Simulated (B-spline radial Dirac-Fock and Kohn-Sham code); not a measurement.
## Internal conversion coefficients of Po at 20.4 keV

Z = 84 (polonium), transition energy 20.4 keV. The computed values come from a radial atomic solver: a Dirac-Hartree-Slater potential of the neutral atom with a Latter tail (no hole, which puts coefficients of high multipoles low close above an edge), finite nucleus with surface currents. The K shell is not open to conversion at this energy. Subshells that would emit electrons below 1 keV are left out.

| subshell | electron energy (keV) | E2 | E3 | E5 | M1 | M4 |
| --- | --- | --- | --- | --- | --- | --- |
| L1 | 3.46 | 148 | 4480 | 175000 | 157 | 6.36e+06 |
| L2 | 4.16 | 5560 | 602000 | 1.26e+08 | 17.2 | 101000 |
| L3 | 6.59 | 6250 | 712000 | 3.15e+08 | 1.48 | 5.78e+08 |
| M1 | 16.25 | 33.2 | 2610 | 2.34e+06 | 36.9 | 1.18e+07 |
| M2 | 16.55 | 1410 | 232000 | 5.70e+08 | 4.37 | 456000 |
| M3 | 17.10 | 1650 | 245000 | 5.08e+08 | 0.371 | 2.95e+08 |
| M4 | 17.60 | 25.1 | 35200 | 3.88e+09 | 0.0508 | 3.16e+06 |
| M5 | 17.72 | 20.5 | 57600 | 4.26e+09 | 0.0276 | 8.25e+07 |
| N1 | 19.40 | 8.95 | 839 | 1.29e+06 | 9.71 | 4.26e+06 |
| N2 | 19.55 | 365 | 65100 | 2.24e+08 | 1.13 | 178000 |
| N3 | 19.70 | 423 | 66400 | 1.78e+08 | 0.0942 | 8.68e+07 |
| N4 | 19.90 | 6.59 | 9920 | 1.27e+09 | 0.0135 | 1.03e+06 |
| N5 | 19.93 | 5.14 | 16300 | 1.37e+09 | 0.00717 | 2.43e+07 |
| N6 | 20.22 | 0.124 | 24.4 | 4.42e+07 | 0.000276 | 41300 |
| N7 | 20.22 | 0.143 | 18.0 | 6.03e+07 | 0.000219 | 37800 |
| total |  | 16100 | 2.08e+06 | 1.33e+10 | 232 | 1.12e+09 |

Question: For a pure E2 transition, what fraction of decays emits a photon?

Answer: 1/(1 + α) = 6.22e-05 with the total α = 16100; the total includes the outer subshells that are not listed.
